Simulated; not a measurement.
V+, configuration [Ne] 3s1.5 3p6 3d4 4d0.5 (fractional occupations, a model configuration). Method: Dirac Kohn-Sham, BLYP, spin-unpolarised, spherical densities, point nucleus; open shells are shared between the two j in proportion to 2j + 1; computed with a radial shooting solver on a logarithmic mesh with Libxc functionals.

X-ray form factor f0, the Fourier transform of the density (f0(0) = 22):

| sin(theta)/lambda (1/angstrom) | f0 (electrons) |
|---|---|
| 0.05 | 21.326 |
| 0.1 | 20.134 |
| 0.15 | 18.742 |
| 0.2 | 17.170 |
| 0.25 | 15.571 |
| 0.3 | 14.060 |
| 0.4 | 11.506 |
| 0.5 | 9.651 |
| 0.6 | 8.385 |
| 0.8 | 6.905 |
| 1 | 5.959 |
| 1.25 | 4.904 |
| 1.5 | 3.930 |
| 2 | 2.502 |

Time and hardware: the run behind this took 0.11 s of wall time on one thread (processor not recorded).
